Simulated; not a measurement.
Consider the redistribution: `N[SiH2]OC=O` + `O[SiH2][SiH2][SnH3]` → `N[SiH2][SnH3]` + `O=CO[SiH2][SiH2]O`.

Isolated molecules relaxed with PBE0-D4/def2-TZVP; ΔE leaves out vibrations. CCSD(T)/CBS adds triple-zeta CCSD(T) − MP2 to the extrapolated MP2 energy (def2 sets, frozen cores). Functionals use def2-TZVPP. B3LYP here is the variant with VWN-RPA as its local correlation; programs differ in this. Elements past krypton have def2 core potentials. For Sn outer-core shells are correlated without core-valence functions, which leaves a few kJ/mol of doubt a bond. One conformer a species, not always the lowest.

**Question.** Is it downhill or uphill in electronic energy at CCSD(T)/CBS, and by how much? (Estimate.)

**Answer.** The program gave: Uphill: ΔE = +29.0 kJ/mol.

**Question.** What do these levels give: r2SCAN-D4, B3LYP-D4, ωB97M-V, B2PLYP, PBE, r2SCAN, PBE0, B3LYP, CCSD(T)/def2-TZVPP, HF/CBS(def2), MP2/CBS(def2), CCSD/CBS(def2)? (An estimate is asked.)

**Answer.** Computed: r2SCAN-D4 26.8, B3LYP-D4 23.5, ωB97M-V 26.2, B2PLYP 27.0, PBE 25.5, r2SCAN 27.1, PBE0 27.4, B3LYP 25.4, CCSD(T)/def2-TZVPP 29.0, HF/CBS(def2) 27.8, MP2/CBS(def2) 30.9, CCSD/CBS(def2) 29.1 kJ/mol.

Largest T1 diagnostic among the species: 0.015.

Wall-clock times of runs on species here (10 to 12 atoms): PBE0-D4/def2-TZVPP single point (4 runs), 1.4 to 4.3 s each on 2 to 4 threads, plus one NVIDIA H100 GPU for one of the runs; PBE0-D4/def2-TZVP vibrational analysis (2 runs), 1.8 to 3.2 min each on 2 to 4 threads. They ran on various AMD EPYC, Arm Neoverse and Intel Xeon processors. The hosts and some GPUs were shared, and the program was a development build.
